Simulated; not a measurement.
**Molecular dynamics of C2H7AlFN**

The input (input.yaml):

```yaml
crystal:
  periodic: [false, false, false]
  atoms:
    - { symbol: C, position_ang: [-1.241632, 0.496124, 0.819372] }
    - { symbol: C, position_ang: [0.075485, 0.068352, 0.273563] }
    - { symbol: "N", position_ang: [1.14955, 0.21133, 1.023392] }
    - { symbol: F, position_ang: [-0.444656, 0.442142, -2.625189] }
    - { symbol: Al, position_ang: [0.397461, -0.731477, -1.624362] }
    - { symbol: H, position_ang: [-1.215797, 0.963855, 1.821921] }
    - { symbol: H, position_ang: [-1.917509, -0.379112, 0.839847] }
    - { symbol: H, position_ang: [-1.697726, 1.193122, 0.091843] }
    - { symbol: H, position_ang: [2.058764, -0.048725, 0.621596] }
    - { symbol: H, position_ang: [1.144354, 0.586732, 1.981405] }
    - { symbol: H, position_ang: [-0.277879, -2.218686, -1.587918] }
    - { symbol: H, position_ang: [2.046485, -0.638756, -1.60137] }
basis:
  gaussian: { orbitals: "6-31G" }
hamiltonian:
  xc: pbe
  dispersion: d4
md:
  timestep: 0.5
  n_steps: 83
  ensemble: nvt_langevin
  temperature: 400.0
  initial_velocities: maxwell_boltzmann
  seed: 916961
  friction: 0.01
```

Launched with:

```bash
$ dft run input.yaml --threads 1 --pin off --max-ram 2048MiB --backend cpu --events-out ev --progress --plain --runs-dir out
```

It starts from a relaxed structure.

Output, in part (step lines, the closing report, with atoms numbered from 0):

```
md step     0: t =     0.00 fs  T =   366.7 K  F+E_penalty+E_count = -12979.63130955 eV  E_kin = 0.568744 eV  (25 SCF iters)
[... lines left out ...]
Total energy: -12979.30788529 eV, -476.9807670934 hartree
Atom 0 at    -1.302691     0.543115     0.900327 Å, force    -1.185323    -0.308477    -0.377630 eV/Å
Atom 1 at     0.006070     0.163321     0.381398 Å, force     2.003861    -1.066460     0.106252 eV/Å
Atom 2 at     1.062880     0.363049     1.176061 Å, force     0.230277     0.368128     0.070819 eV/Å
Atom 3 at    -0.524489     0.285101    -2.559151 Å, force     0.281384    -0.259344     0.179794 eV/Å
Atom 4 at     0.507082    -0.744990    -1.545127 Å, force     0.407866     1.150401     0.487460 eV/Å
Atom 5 at    -1.256818     0.864658     1.978411 Å, force    -0.514965    -0.023693    -0.618373 eV/Å
Atom 6 at    -2.037974    -0.345250     0.719271 Å, force     0.897620     1.500716     0.392275 eV/Å
Atom 7 at    -1.594835     1.375461     0.184760 Å, force    -0.379846    -0.506450     0.766041 eV/Å
Atom 8 at     2.024767     0.128699     0.827557 Å, force    -0.857979     0.189430     0.038766 eV/Å
Atom 9 at     1.027595     0.838928     2.123937 Å, force    -0.127950    -0.622645    -0.949328 eV/Å
Atom 10 at     0.197503    -2.316522    -1.587836 Å, force    -0.163991    -0.255720     0.053702 eV/Å
Atom 11 at     2.171523    -0.321718    -1.374461 Å, force    -0.590955    -0.165884    -0.149778 eV/Å
Dipole moment:     0.028617     0.404574     1.561449 e Å
```

The steps, from the saved trajectory:

| time (fs) | T (K) | potential energy less start (eV) |
| --- | --- | --- |
| 0 | 367 | 0.000 |
| 1 | 353 | 0.060 |
| 2 | 255 | 0.169 |
| 3 | 227 | 0.204 |
| 4 | 252 | 0.161 |
| 5 | 265 | 0.137 |
| 6 | 241 | 0.192 |
| 7 | 188 | 0.279 |
| 8 | 167 | 0.303 |
| 9 | 207 | 0.258 |
| 10 | 221 | 0.214 |
| 11 | 218 | 0.233 |
| 12 | 182 | 0.308 |
| 13 | 172 | 0.357 |
| 14 | 197 | 0.314 |
| 15 | 238 | 0.247 |
| 16 | 257 | 0.261 |
| 17 | 217 | 0.328 |
| 18 | 188 | 0.353 |
| 19 | 197 | 0.322 |
| 20 | 253 | 0.265 |
| 21 | 274 | 0.228 |
| 22 | 270 | 0.264 |
| 23 | 214 | 0.360 |
| 24 | 193 | 0.420 |
| 25 | 208 | 0.393 |
| 26 | 229 | 0.346 |
| 27 | 219 | 0.362 |
| 28 | 211 | 0.400 |
| 29 | 194 | 0.394 |
| 30 | 240 | 0.350 |
| 31 | 282 | 0.295 |
| 32 | 342 | 0.264 |
| 33 | 343 | 0.285 |
| 34 | 281 | 0.362 |
| 35 | 242 | 0.414 |
| 36 | 283 | 0.377 |
| 37 | 315 | 0.336 |
| 38 | 329 | 0.342 |
| 39 | 310 | 0.361 |
| 40 | 332 | 0.363 |
| 41 | 344 | 0.341 |

The run went to its last step. The mean temperature of the second half is 32 % below the set value. A run of 0.042 ps of so small a system gives no equilibrium averages. Limits of this set-up: no polarisation functions.

The same pairs are bonded in the first frame and the last. Pairs count as bonded within 1.25 times the sum of covalent radii (0.12 Å more for H–H).

Last frame:

```xyz
12
Properties=species:S:1:pos:R:3
C -1.303 0.543 0.900
C 0.006 0.163 0.381
N 1.063 0.363 1.176
F -0.524 0.285 -2.559
Al 0.507 -0.745 -1.545
H -1.257 0.865 1.978
H -2.038 -0.345 0.719
H -1.595 1.375 0.185
H 2.025 0.129 0.828
H 1.028 0.839 2.124
H 0.198 -2.317 -1.588
H 2.171 -0.322 -1.375
```

Run time: 6.3 min on 1 thread of Intel(R) Xeon(R) Platinum 8259CL CPU @ 2.50GHz (Skylake/Cascade Lake) (shared host), peak memory 0.14 GiB.
